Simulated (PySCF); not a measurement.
A PySCF script (with the pyscf-properties extension) for the NMR shieldings of SMILES CC[O][GeH2][GeH2][O][SiH3], C2H12Ge2O2Si, on a GFN2-xTB geometry:

```python
import basis_set_exchange as bse
import numpy as np
from pyscf import gto, dft
from pyscf.prop import nmr

atoms = """
C    -2.482592    0.429280   -0.645725
C    -1.161669    1.171327   -0.512370
O    -0.769129    1.344384    0.831703
Ge   -0.345693    0.022437    1.919432
Ge    0.693263   -1.787414    0.707842
O     2.186120   -1.237029   -0.026710
Si    2.855968    0.109441   -0.644640
H    -3.251691    0.943254   -0.073715
H    -2.378549   -0.585461   -0.256247
H    -2.783083    0.381391   -1.689104
H    -1.251643    2.179694   -0.930741
H    -0.376614    0.636861   -1.067669
H    -1.625135   -0.418455    2.629729
H     0.471407    0.790965    2.930242
H     1.185215   -2.982616    1.495858
H    -0.104428   -2.348214   -0.471432
H     2.456825    0.199960   -2.052822
H     2.388481    1.290892    0.088497
H     4.283142   -0.131446   -0.463051
"""
names = dict.fromkeys(["C", "O", "Ge", "Si", "H"], "pcSseg-1")
basis = {el: gto.basis.parse(bse.get_basis(n, elements=[el], fmt="nwchem")) for el, n in names.items()}
mol = gto.M(atom=atoms, basis=basis, charge=0, verbose=0)
mf = dft.RKS(mol, xc="PBE0")
mf.grids.level = 2
mf.grids.alignment = dft.numint.BLKSIZE   # the property module wants whole blocks of grid points
mf.conv_tol = 1e-9
mf.kernel()

calc = nmr.RKS(mf)   # GIAO
C = mf.mo_coeff
Co = C[:, mf.mo_occ > 0]
resp = mf.gen_response(singlet=True, hermi=2)
def vind(x):   # induced exchange potential for any number of trial vectors
    d = np.einsum("pi,xij,qj->xpq", C, 2 * x.reshape(-1, C.shape[1], Co.shape[1]), Co, optimize=True)
    return np.einsum("xpq,pi,qj->xij", resp(d - d.transpose(0, 2, 1)), C, Co, optimize=True).ravel()
mo1, _ = nmr.rhf.solve_mo1(calc, with_cphf=vind)
sigma = calc.kernel(mo1)
for i, s in enumerate(sigma):   # ppm
    w = np.linalg.eigvalsh((s + s.T) / 2)
    print("%2d %-2s iso %8.1f  s11 %8.1f  s22 %8.1f  s33 %8.1f" % (i, mol.atom_pure_symbol(i), w.mean(), *w))
```

**Question.** Give the expected output.

**Answer.** 
```
 0 C  iso    165.6  s11    151.2  s22    162.6  s33    182.9
 1 C  iso    118.7  s11     90.6  s22    100.4  s33    164.9
 2 O  iso    308.3  s11    236.2  s22    327.3  s33    361.3
 3 Ge iso   1401.3  s11   1221.2  s22   1325.3  s33   1657.3
 4 Ge iso   1393.1  s11   1209.7  s22   1308.2  s33   1661.3
 5 O  iso    350.2  s11    236.4  s22    395.7  s33    418.6
 6 Si iso    383.4  s11    338.0  s22    344.7  s33    467.4
 7 H  iso     30.3  s11     26.7  s22     27.9  s33     36.2
 8 H  iso     30.4  s11     25.9  s22     32.0  s33     33.2
 9 H  iso     30.6  s11     26.7  s22     27.1  s33     37.9
10 H  iso     27.3  s11     22.2  s22     26.4  s33     33.3
11 H  iso     27.7  s11     22.9  s22     28.5  s33     31.7
12 H  iso     26.2  s11     19.3  s22     22.1  s33     37.2
13 H  iso     26.3  s11     19.9  s22     21.6  s33     37.4
14 H  iso     26.2  s11     18.9  s22     22.2  s33     37.6
15 H  iso     25.7  s11     20.1  s22     21.5  s33     35.5
16 H  iso     26.5  s11     23.3  s22     24.5  s33     31.8
17 H  iso     26.4  s11     22.3  s22     26.8  s33     30.1
18 H  iso     26.5  s11     22.6  s22     24.3  s33     32.7
```

These numbers come from an equivalent density-fitted implementation of the same equations, which agrees with the script to about 0.01 ppm for H and up to a few tenths of a ppm for heavy atoms, so last digits may differ.

Relativistic effects, spin–orbit coupling among them, are left out; they matter for Ge and for the light atoms bonded to it.

Size and cost of the density-fitted run: 234 basis functions, 68 s wall time on 1 thread of an Arm Neoverse V1, shared host; peak memory 1.1 GiB.
